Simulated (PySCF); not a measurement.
AtF7: from structure and modes to constants

Level of theory: PBE0/[At def2-SVP with ECP60, F def2-SVP], scalar-relativistic core potentials, density fitting, no spin–orbit coupling, PySCF.

The singlet minimum has D5h symmetry. Masses (u): At 209.98713, F 18.99840.

```xyz
8
charge 0 multiplicity 1, angstrom
At    0.0000    0.0000    0.0000
F     0.0000    0.0000    1.9776
F     0.0000    0.0000   -1.9776
F     2.0125    0.0000    0.0000
F     0.6219    1.9140    0.0000
F    -1.6282    1.1829    0.0000
F    -1.6282   -1.1830    0.0000
F     0.6219   -1.9140    0.0000
```

Harmonic wavenumbers (cm⁻¹): 50.5 (e2'', ×2), 194.4 (e1', ×2), 238.1 (e1'', ×2), 260.4 (a2'', ×1), 315.6 (e1', ×2), 407.5 (e2', ×2), 562.2 (e2', ×2), 580.7 (a1', ×1), 600.5 (e1', ×2), 630.4 (a1', ×1), 650.8 (a2'', ×1).

(1) Find the principal moments of inertia and the rotational constants. What kind of rotor is it?

(2) What is the harmonic zero-point energy?

(3) Give the standard entropy (298.15 K, 1 bar) by its translational, rotational, vibrational and spin parts, and Cp.

Results:

(1) About the centre of mass I = 340.98, 340.98, 384.75 u Å². With B = 16.8576/I this gives 0.04944, 0.04944, 0.04381 cm⁻¹. The molecule is an oblate symmetric top.

(2) Half the sum of all 18 wavenumbers, 6860/2 = 3430 cm⁻¹, which is 41.0 kJ/mol (1 cm⁻¹ = 0.0119627 kJ/mol).

(3) Sackur–Tetrode with M = 342.98 u gives 181.7; rotation with symmetry number 10 gives 102.6; vibration 112.9; spin R ln 1 = 0.0. The total is 397.2 J/(mol K), and Cp = 4 R + 110.5 = 143.8 J/(mol K).

Spin–orbit coupling, left out here, can matter for elements this heavy.

Run time: the PySCF run behind this (8 atoms in its input) took 83 s (wall time) on 4 threads of Intel Xeon Platinum 8488C (Sapphire Rapids). The host was shared, so the time is rough.
